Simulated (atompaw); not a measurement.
# Md (Z = 101): PAW (atompaw) pseudisation with PBE, scalar-relativistic reference atom.

atompaw 4.2.0.5 was run on this input:

```
Md 101
GGA-PBE scalarrelativistic loggrid 2001 logderivrange -7 5 301
7 7 6 5 0 0
7 0 0.5
7 1 0
6 2 0
5 3 13
0 0 0
c
c
c
c
c
v
v
c
c
c
c
v
v
c
c
c
v
c
v
3
3.00 2.80 2.80 1.60
n
n
y
0.55
n
y
1.6
n
custom rrkj vanderbiltortho sinc
bessel
2.20
3.00
2.80
3.00
3.00
3.00
1.40
1.40
PWSCFOUT
UPFDX 0.0125d0 UPFXMIN -7.d0 UPFZMESH 101.d0
END
```

Command:

```bash
atompaw < Md.input > Md.log
```

Resulting log (summary file):

```
Completed calculations for Md (AE)

 Exchange-correlation type: GGA, Perdew-Burke-Ernzerhof

 Radial integration grid is logarithmic
 r0 =   6.9117477E-05 h =   6.9808652E-03   n =      2001 rmax =   8.0000000E+01

 Scalar relativistic calculation

 AEatom converged in  38 iterations
   nz     = 101.00
   delta  =       5.738178446564E-15

 All Electron Orbital energies:
  n  l      occupancy      energy
  1  0      2.0000000E+00 -1.0782514E+04
  2  0      2.0000000E+00 -2.0925865E+03
  3  0      2.0000000E+00 -5.4394386E+02
  4  0      2.0000000E+00 -1.4624835E+02
  5  0      2.0000000E+00 -3.4255288E+01
  6  0      2.0000000E+00 -5.3579179E+00
  7  0      5.0000000E-01 -9.3865232E-01
  2  1      6.0000000E+00 -1.6688008E+03
  3  1      6.0000000E+00 -4.2893888E+02
  4  1      6.0000000E+00 -1.0890258E+02
  5  1      6.0000000E+00 -2.2266342E+01
  6  1      6.0000000E+00 -2.6527532E+00
  7  1      0.0000000E+00 -5.6134361E-01
  3  2      1.0000000E+01 -3.4443317E+02
  4  2      1.0000000E+01 -7.6696812E+01
  5  2      1.0000000E+01 -1.1193372E+01
  6  2      0.0000000E+00 -6.9348410E-01
  4  3      1.4000000E+01 -4.4335724E+01
  5  3      1.3000000E+01 -1.1906781E+00

 Total energy
   Total                    :   -71307.10000566189410

 ---
 Completed calculations for Md (SC)

 Exchange-correlation type: GGA, Perdew-Burke-Ernzerhof

 Radial integration grid is logarithmic
 r0 =   6.9117477E-05 h =   6.9808652E-03   n =      2001 rmax =   8.0000000E+01

 Scalar relativistic calculation

 SCatom converged in   4 iterations
   nz     = 101.00
   delta  =       5.535243785333E-16

 Valence Electron Orbital energies:
  n  l      occupancy      energy
   6  0      2.0000000E+00 -5.3579179E+00
   7  0      5.0000000E-01 -9.3865233E-01
   6  1      6.0000000E+00 -2.6527532E+00
   7  1      0.0000000E+00 -5.6134361E-01
   6  2      0.0000000E+00 -6.9348410E-01
   5  3      1.3000000E+01 -1.1906781E+00

 Total energy
   Total                    :   -71307.10000564111397
   Valence                  :    -1436.57782556613370

 PAW parameters:
       lmax =            3
         rc =    3.0071652686325350
        irc =         1531
   rc_shape =    2.8043942158435362
    rc_vloc =    2.8043942158435362
    rc_core =    1.6043198500184952
   Vloc: truncated form - Vps(r)=A.sin(qr)/r for r<rc
   Projector type: RRKJ pseudization + Vanderbilt ortho.
   Sinc^2 compensation charge shape zeroed at   2.8044E+00

 Number of basis functions     8
 No.   n  nodes  l      Energy         Cp coeff         Occ
  1    6    5    0   -0.5357918E+01 -0.3312576E+00  0.2000000E+01
  2    7    6    0   -0.9386523E+00  0.4202569E+01  0.5000000E+00
  3    6    4    1   -0.2652753E+01 -0.8863434E+00  0.6000000E+01
  4    7    5    1   -0.5613436E+00  0.2576219E+02  0.0000000E+00
  5    6    3    2   -0.6934841E+00 -0.7266496E+01  0.0000000E+00
  6  999    4    2    0.5500000E+00 -0.2373003E+00  0.0000000E+00
  7    5    1    3   -0.1190678E+01 -0.3196549E+00  0.1300000E+02
  8  999    2    3    0.1600000E+01 -0.4820786E+00  0.0000000E+00

 Eigenvalues of overlap operator (in the basis of projectors):
    1        6.48179367E-02
    2        2.87991503E-01
    3        1.27102088E+00
    4        2.79568569E+00
    5        8.60740532E+00
    6        1.18875537E+01
    7        1.28232645E+01
    8        9.50263964E+01

 Orbital leakage outside PAW augmentation regions
   orb  is_core?  %out_of_sphere
   1 0    T           0.00
   2 0    T           0.00
   3 0    T           0.00
   4 0    T           0.00
   5 0    T           0.00
   6 0    F           0.08
   7 0    F          57.80
   2 1    T           0.00
   3 1    T          -0.00
   4 1    T           0.00
   5 1    T           0.00
   6 1    F           1.70
   7 1    F          87.61
   3 2    T          -0.00
   4 2    T          -0.00
   5 2    T           0.00
   6 2    F          37.19
   4 3    T           0.00
   5 3    F           0.78

 Summary of PAW energies
   Total valence energy     :  -1436.57782517675423
   Smooth energy            :    112.22740137817499
   One center               :  -1548.80522655492928
   Smooth kinetic           :    124.74136460218934
   Vloc energy              :      8.12232265365109
   Smooth exch-corr         :    -22.86182496072866
   One-center xc            :  -1099.67897067522244
```

The run took about 11 s on one core of a shared server CPU.
